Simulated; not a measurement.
Results of a calculation; reference values are marked as such.
All-electron atom: Cd4+ in [Ar] 3d10 4s2 4p5.75 4d8 4f0.25 (fractional occupations, a model configuration).

Level of theory: Dirac Kohn-Sham, BLYP, spin-unpolarised, spherical densities, finite nucleus; open shells are shared between the two j in proportion to 2j + 1; Fermi nuclear charge, rms radius 4.6087 fm (a radial shooting solver on a logarithmic mesh with Libxc functionals).

Energy parts (eV):
total: -152144.771
kinetic: 159549.486
electron-nucleus: -366629.140
Hartree: 59108.675
exchange-correlation: -4173.792

Orbitals (lengths in bohr, moments of r in powers of bohr; <r^-3> diverges for s and p1/2; r(max) is where P^2 peaks):
| orbital | occ. | eigenvalue (eV) | <r^-3> | <1/r> | r(max) | small-component weight |
|---|---|---|---|---|---|---|
| 1s1/2 | 2 | -26571.28 | - | 50.64 | 0.01968 | 3.10e-02 |
| 2s1/2 | 2 | -3993.665 | - | 11.69 | 0.1114 | 6.51e-03 |
| 2p1/2 | 2 | -3722.444 | - | 11.68 | 0.08595 | 6.53e-03 |
| 2p3/2 | 4 | -3529.871 | 3752 | 10.94 | 0.09029 | 6.25e-03 |
| 3s1/2 | 2 | -791.1623 | - | 4.105 | 0.3240 | 1.85e-03 |
| 3p1/2 | 2 | -682.4522 | - | 4.012 | 0.3104 | 1.79e-03 |
| 3p3/2 | 4 | -648.0438 | 682.3 | 3.832 | 0.3204 | 1.72e-03 |
| 3d3/2 | 4 | -455.5477 | 105.7 | 3.673 | 0.2639 | 1.60e-03 |
| 3d5/2 | 6 | -448.5508 | 99.23 | 3.626 | 0.2668 | 1.58e-03 |
| 4s1/2 | 2 | -161.5853 | - | 1.601 | 0.7922 | 4.91e-04 |
| 4p1/2 | 1.91667 | -126.2347 | - | 1.488 | 0.8231 | 4.35e-04 |
| 4p3/2 | 3.83333 | -120.1399 | 121.0 | 1.432 | 0.8471 | 4.14e-04 |
| 4d3/2 | 3.2 | -64.8342 | 13.11 | 1.165 | 0.9457 | 2.89e-04 |
| 4d5/2 | 4.8 | -63.9858 | 12.22 | 1.152 | 0.9547 | 2.84e-04 |
| 5s1/2 | 0 | -45.4431 | - | 0.6156 | 1.940 | 1.02e-04 |
| 5p1/2 | 0 | -36.7463 | - | 0.5442 | 2.171 | 8.28e-05 |
| 5p3/2 | 0 | -35.8407 | 18.16 | 0.5301 | 2.229 | 7.99e-05 |
| 4f5/2 | 0.107143 | -19.2327 | 0.2571 | 0.4470 | 2.455 | 4.73e-05 |
| 4f7/2 | 0.142857 | -19.2221 | 0.2544 | 0.4461 | 2.459 | 4.71e-05 |

The highest occupied level is 4f7/2 at -19.222 eV. The configuration is held as typed, so some empty levels lie below it. Summed over all electrons, <r^2> = 24.79 bohr^2, which gives a Langevin (diamagnetic) susceptibility term of -19.6 x 10^-6 cm^3/mol. The density falls to 0.001 e/bohr^3 at r = 3.09 bohr. The electron density at the nucleus is 1.595e+05 e/bohr^3.

The calculation behind this took 0.19 s of wall time on one thread (processor not recorded).
